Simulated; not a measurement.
Reaction (formal exchange of groups at the Si–C bond): `C#C[Si](F)(F)F` + `C=C(C)CS` → `F[Si](F)(F)CS` + `C#CC(=C)C`

Calculated with an electronic-structure code (gas phase, PBE0-D4/def2-TZVP geometries, no zero-point term in ΔE). CCSD(T)/CBS adds triple-zeta CCSD(T) − MP2 to the extrapolated MP2 energy (def2 sets, frozen cores). One conformer a species, not always the lowest.

| species | HF/CBS(def2) energy (Eh) |
| --- | --- |
| `C#C[Si](F)(F)F` | -663.95084 |
| `C=C(C)CS` | -553.73264 |
| `F[Si](F)(F)CS` | -1024.84376 |
| `C#CC(=C)C` | -192.83145 |

Question: Work out ΔE.

Answer: ΔE = (-1024.84376) + (-192.83145) − (-663.95084) − (-553.73264) = 0.00827 Eh = +5.2 kcal/mol. CCSD(T)/CBS gives +5.4 kcal/mol.

Largest T1 diagnostic among the species: 0.013.

Wall-clock times of runs on species here: PBE0-D4/def2-TZVP vibrational analysis (2 runs), 88 s to 4.1 min each. They ran on 2 to 4 threads of Arm Neoverse V1 or Intel Xeon Platinum 8259CL. Shared hosts; development build.
